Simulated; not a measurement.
**A correction line for B2PLYP/def2-TZVPP: vertical ionisation energy**

The vertical ionisation energy (cation less neutral) in eV of 7 molecular compounds of Si: x at B2PLYP/def2-TZVPP, y at CCSD(T)/def2-TZVPP. Shapes, held fixed at every level: PBE0-D4/def2-TZVP. Flexible molecules stand in one conformer, not always the lowest. Programs: an electronic-structure code.

| molecule | x (eV) | y (eV) |
| --- | --- | --- |
| C2H6Cl2S2Si (SMILES CS[Si](Cl)(Cl)SC) | 9.32 | 9.43 |
| SiH3I (SMILES [SiH3]I) | 10.00 | 9.98 |
| SiH(NH2)(OH)F | 10.53 | 10.58 |
| C2H4Cl2OSi (SMILES C=C[Si](O)(Cl)Cl) | 10.58 | 10.77 |
| C2H6Cl2Si (SMILES CC[SiH](Cl)Cl) | 10.63 | ? |
| C4H3N3OSi (SMILES CO[Si](C#N)(C#N)C#N) | 12.44 | 12.59 |
| SiHClF2 (SMILES F[SiH](F)Cl) | 12.71 | 12.76 |

Q: Fit y = c + s·x to the known rows and predict y for C2H6Cl2Si.

A: 
1. Means of the 6 rows: x = 10.9300, y = 11.018.
2. Σ(Δx)² = 9.188, Σ(Δx·Δy) = 9.2585, so the slope is 9.2585/9.188 = 1.0077.
3. Intercept: 11.018 − (1.0077) × 10.9300 = 0.004. The largest residual of the fit is 0.10.
4. C2H6Cl2Si: 0.004 + 1.0077 × 10.63 = 10.72 eV.

CCSD(T)/def2-TZVPP gives 10.91 eV, so the prediction is off by -0.19 eV, more than the largest residual. Uncorrected, B2PLYP/def2-TZVPP misses C2H6Cl2Si by -0.28 eV, and the other rows by 0.09 on average. The line removes about 30 % of this miss. Left out in turn, the other rows are missed by 0.09 eV on average, no better than no correction. Cations run unrestricted. For atoms past krypton def2 sets carry core potentials with scalar relativity. Outer-core shells of I are correlated, in sets that cover them unevenly.

Time and hardware: 14 timed runs behind this (inputs of 5 to 13 atoms) needed 2.5 to 22 s of wall time each (median 11 s), on 2 to 3 threads of AMD EPYC 7R13 (where recorded), plus one NVIDIA H100 GPU for 8 of the runs. Launch command of the longest: `dft run in.yaml --threads 2 --pin off --events-out ev --progress --plain --max-ram 32768MiB --backend cpu`. Some hosts and some GPUs were shared, and the program was a development build.
